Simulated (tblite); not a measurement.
Start geometry of `C[CH+][CH]CO[SiH3]` [radical] from a force field or distance geometry (Å):
```
atom  x, y, z in Å
C1    -2.5695   -0.6895    0.7823
C2    -1.7269    0.5304    0.5303
C3    -0.8502    0.5911   -0.6824
C4     0.5484    0.1017   -0.3929
O5     1.3725    1.1374    0.0438
Si6    2.9119    0.4458    0.3370
H7    -3.6292   -0.4988    0.5689
H8    -2.3584   -1.0114    1.8174
H9    -2.1998   -1.4897    0.0816
H10   -1.7502    1.3339    1.2687
H11   -1.2945   -0.1621   -1.3841
H12    0.9752   -0.2922   -1.3308
H13    0.4997   -0.7091    0.3849
H14    3.3152    0.5368    1.7427
H15    3.8980    1.1587   -0.4940
H16    2.8502   -0.9742   -0.0172
```

Q: What comes out of this run: GFN2-xTB geometry optimisation, gas phase in tblite?

A: 
```
atom  x, y, z in Å
C1    -2.835   -0.089    0.811
C2    -1.392   -0.014    0.588
C3    -0.751   -0.585   -0.460
C4     0.704   -0.509   -0.702
O5     1.408    0.234    0.209
Si6    2.924    0.754    0.514
H7    -3.252    0.917    0.909
H8    -3.037   -0.558    1.779
H9    -3.354   -0.632    0.026
H10   -0.807    0.535    1.316
H11   -1.305   -1.150   -1.198
H12    0.873   -0.124   -1.726
H13    1.104   -1.541   -0.746
H14    3.066    0.351    1.919
H15    2.749    2.213    0.438
H16    3.899    0.205   -0.419
```

The energy falls by 63.8 kcal/mol over 150 L-BFGS steps, the largest force on an atom goes from 5.68 to 0.009 eV/Å, and the atoms move by 1.114 Å rms after alignment. The bond that changes most is C2–C3 (both ends carbon bonded to 2 C and H), which shortens by 0.143 Å. Bonds longer at the end by more than 0.005 Å: 0 of 15; shorter: 11. Among the angles that change most is C4–O5–Si6, from 106.6° to 140.7°. Among the dihedrals that turn most is C2–C3–C4–H13, from 33° to 122°. Rotational constants go from 8583, 1081, 1051 to 8556, 1092, 990.9 MHz. The orientation of the end geometry is arbitrary; only internal coordinates are fixed.

Its GFN2-xTB frequencies are all real (lowest 42 cm⁻¹).

One conformer stands for the species.

These are computed values.

Wall time of the runs with 16 atoms in the input: GFN2-xTB harmonic vibrations run, 0.4 s; GFN2-xTB geometry optimisation, 0.79 s. They ran on one thread of Arm Neoverse V2. The times give a sense of scale, and aren't a controlled comparison. The hosts were shared, so the times are rough.
